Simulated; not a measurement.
Excited configurations of Fm LIX: one electron is placed in a higher orbital outside [Kr] 4d5. The ground configuration is [Kr] 4d6. Method: Dirac Kohn-Sham, PBE, spin-unpolarised, spherical densities, finite nucleus; open shells fill j = l - 1/2 first; Fermi nuclear charge, rms radius 5.89 fm (estimated from 0.836 A^(1/3) + 0.57 fm); computed with a radial shooting solver on a logarithmic mesh with Libxc functionals. Excitation = E - E(ground); binding = E(ion) - E, where the ion is the core of charge +59; n* = 59/sqrt(2 binding) in atomic units. These energies are relativistic, and a one-electron ion of charge +59 with no core already has n* below n in this formula (Dirac formula, point nucleus: 4f5/2 3.986, 5s1/2 4.917, 5d3/2 4.967, 6p1/2 5.914, 6d3/2 5.965, 7s1/2 6.913, 7p1/2 6.913).

| outer orbital | excitation (eV) | binding (eV) | n* | eigenvalue (eV) | <r> (bohr) |
|---|---|---|---|---|---|
| 4f5/2 | 314.66 | 3417.4 | 3.723 | -3371.2 | 0.2512 |
| 5s1/2 | 1026.3 | 2705.8 | 4.184 | -2680.2 | 0.4483 |
| 5d3/2 | 1444.4 | 2287.7 | 4.550 | -2263.8 | 0.4801 |
| 6p1/2 | 2020.4 | 1711.6 | 5.260 | -1697.5 | 0.6904 |
| 6d3/2 | 2198.4 | 1533.7 | 5.557 | -1520.6 | 0.7386 |
| 7s1/2 | 2495.1 | 1236.9 | 6.188 | -1226.9 | 0.9757 |
| 7p1/2 | 2523.5 | 1208.6 | 6.260 | -1198.7 | 0.9824 |

The Delta-SCF ionisation energy is 3732.1 eV (NIST Atomic Spectra Database: 3730 eV, theoretical). Self-interaction in the functional shifts the binding energies and quantum defects, so they are the method's values and not measured ones. Spin polarisation and multiplet splitting are left out, so open shells lie too high by an amount that depends on their filling.

Beside tabulated values, note that spin-unpolarised runs miss the spin-polarisation part of the exchange energy of open shells.

Cost: 9 timed runs behind this needed 0.12 to 0.15 s of wall time each (median 0.14 s), on one thread (processor not recorded).
